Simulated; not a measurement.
Task: Valence configurations of Rg (all share [Rn]). All-electron calculation, scalar-relativistic Kohn-Sham, LDA (Slater exchange, Perdew-Wang correlation), spin-unpolarised, spherical densities, finite nucleus; Fermi nuclear charge, rms radius 6.05 fm (estimated from 0.836 A^(1/3) + 0.57 fm). Program: a radial shooting solver on a logarithmic mesh with Libxc functionals. Order these by energy: 5f13 6d10 7s2; 5f13.5 6d10 7s1.5; 5f14 6d8 7p3; 5f13 6d10 7p2; 5f14 6d10 7p1; 5f14 6d8 7s2 7p1; 5f13 6d10 7s1 7p1; 5f14 6d8 7s1 7p2; 5f14 6d9 7s2; 5f14 6d10 7s1.

Result: From the lowest, in eV above it: 5f14 6d9 7s2 0.000; 5f14 6d10 7s1 1.769; 5f14 6d8 7s2 7p1 7.562; 5f14 6d10 7p1 9.798; 5f14 6d8 7s1 7p2 17.126; 5f14 6d8 7p3 27.338; 5f13.5 6d10 7s1.5 30.048; 5f13 6d10 7s2 60.133; 5f13 6d10 7s1 7p1 68.775; 5f13 6d10 7p2 78.160. A standard periodic table (an extrapolation for this element) lists [Rn] 5f14 6d10 7s1 as the ground configuration; this level of theory puts 5f14 6d9 7s2 lower, by 1.769 eV. The energies are those of spherical spin-averaged densities, not of single terms.

Time and hardware: 10 timed runs behind this took 0.24 to 0.28 s of wall time each (median 0.26 s), on one thread (processor not recorded).
